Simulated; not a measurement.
Reactions of C$_{2}$H$_{5}$AlClF (`C[CH2][Al]([F])[Cl]`).

Gas-phase electronic energies from the program, PBE0-D4/def2-TZVP geometries. CCSD(T)/CBS is the MP2 limit (def2-TZVPP, def2-QZVPP) plus CCSD(T) − MP2 in def2-TZVPP, frozen cores. This one scheme is used for every species, atoms too. For atomizations the MP2-based limit and the directly extrapolated one differ by several kJ/mol either way, and by 10 to 25 for some Ge, Se and Sn compounds, so smaller differences from it don't rank the levels. Open shells (•) are unrestricted, without spin–orbit coupling. Spin–orbit coupling would lower the free atoms: a little for Al, C, Cl, F. Bonds to Mg are less sure, by a few kJ/mol each and by 10 to 20 or more in all where they break to atoms, as the def2 sets lack core-valence functions. Each species was taken in one conformer, which may not be the lowest.

| reaction | CCSD/CBS(def2) (kJ/mol) | HF/CBS(def2) (kJ/mol) | CCSD(T)/CBS(def2) (kJ/mol) |
| --- | --- | --- | --- |
| `C[CH2][Al]([F])[Cl]` + SiH₄ → `C[CH2][Al]([SiH3])[Cl]` + H–F | 184 | 209 | 181 |
| `C[CH2][Al]([F])[Cl]` → Al• + 2 C• + Cl• + F• + 5 H• | 3793 | 2939 | 3841 |
| `C[CH2][Al]([F])[Cl]` + `[SiH3][O][Mg][O][SiH3]` → `[F][Al]([Cl])[O][SiH3]` + `C[CH2][Mg][O][SiH3]` | 26 | 21 | 26 |
| `C[CH2][Al]([F])[Cl]` + H₂O → `O[CH2][Al]([F])[Cl]` + CH₄ | 67 | 56 | 67 |
| `C[CH2][Al]([F])[Cl]` + `O[SiH3]` → `[F][Al]([Cl])[O][SiH3]` + `CC` | -165 | -188 | -161 |
| `C[CH2][Al]([F])[Cl]` → `[F][AlH][CH2]CCl` | 224 | 228 | 222 |
| `C[CH2][Al]([F])[Cl]` + H₂O → `C[CH2][Al]([OH])[Cl]` + H–F | 47 | 52 | 46 |
| `C[CH2][Al]([F])[Cl]` + `O[Si](O)(O)O` → `O[Si](O)(O)[O][Al]([F])[Cl]` + `CC` | -163 | -184 | -160 |
| `C[CH2][Al]([F])[Cl]` + CH₄ → `C[CH2][Al]([CH3])[Cl]` + H–F | 192 | 211 | 190 |
| `C[CH2][Al]([F])[Cl]` + `C=C` → `C=C[CH2][Al]([F])[Cl]` + CH₄ | -23 | -12 | -27 |

Largest T1 diagnostic: 0.018, for Al•.

Wall-clock times of runs on species here (2 to 13 atoms): PBE0-D4/def2-TZVPP single point (19 runs), 0.15 to 15 s each on 2 to 4 threads; PBE0-D4/def2-TZVP vibrational analysis (18 runs), 0.8 s to 4.1 min each on 2 to 4 threads, plus one NVIDIA H100 GPU for one of the runs. They ran on various AMD EPYC, Arm Neoverse and Intel Xeon processors (where recorded). Some hosts and some GPUs were shared with other jobs. The program was a development build.
